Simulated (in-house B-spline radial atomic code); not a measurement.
**RPA and G0W0 on r2SCAN: the thorium ion Th⁷⁺**

Configuration [Xe] 4f14 5d10 6s2 6p3, highest spin, mean-field start r2SCAN. Computed with a B-spline radial code for spherical atoms: all electrons, scalar-relativistic (spin-free one-electron X2C), finite nucleus, each spin shell either full or empty, empty states to l = 9 with an (l + 1/2)⁻⁴ tail; G0W0 by contour deformation at full frequency.

Without the two-electron picture change, the correlation of inner shells comes somewhat too large for so heavy an element.

Spin-orbit coupling, left out, splits p levels strongly here.

Command:
```bash
python run_gw.py task.json out
```
Settings (radii: box in bohr, nucleus in fm):
```
Z                        90
electrons                83
configuration            [Xe] 4f14 5d10 6s2 6p3
hamiltonian              x2c
method                   r2scan
lmax                     9
rms_radius               5.7848
spin_polarised           True
box_radius               8.41
intervals                65
```

Cost of the run: 10 s on 1 thread of Intel(R) Xeon(R) Platinum 8375C CPU @ 2.90GHz, on a shared host.

Energies (hartree):

```csv
term,value
mean-field total,-26445.22529
Hartree-Fock functional on these orbitals,-26438.36344
direct second order,-8.5074
second-order exchange,2.1037
SOSEX correction,1.9989
```

**Question.** What is the RPA correlation energy, and what remains with SOSEX?

**Answer.** RPA gives -7.5879 hartree (-2.49 eV per electron); RPA + SOSEX gives -5.589, and the second-order doubles -6.4037 hartree (no singles). SOSEX takes back 26 % of the RPA value.

Quasi-particle levels (eV):

```tsv
level	occupied	mean field	Σx - vxc	Σc	QP weight	G0W0
6p up	yes	-94.61	-5.61	?	?	?
6s down	yes	-115.87	-4.08	-3.13	0.966	-123.08
5d down	yes	-168.46	-11.11	0.55	0.931	-179.02
6p down	no	-89.48	7.14	-2.94	0.951	-85.28
```

G0W0 = mean field + (Σx - vxc) + Σc, with Σc (partial-wave tail included) taken at the quasi-particle energy. Only the outer levels were computed. Levels of low weight are left out.

**Question.** Where does G0W0 put 6p up?

**Answer.** At -101.08 eV, with Σc = -0.86 eV and a quasi-particle weight of 0.950. The tabulated removal energy is 95 ± 2.1 eV (NIST, tabulated theory); the calculation leaves out spin-orbit coupling, Breit and QED terms, and what these don't explain is the method's own error.
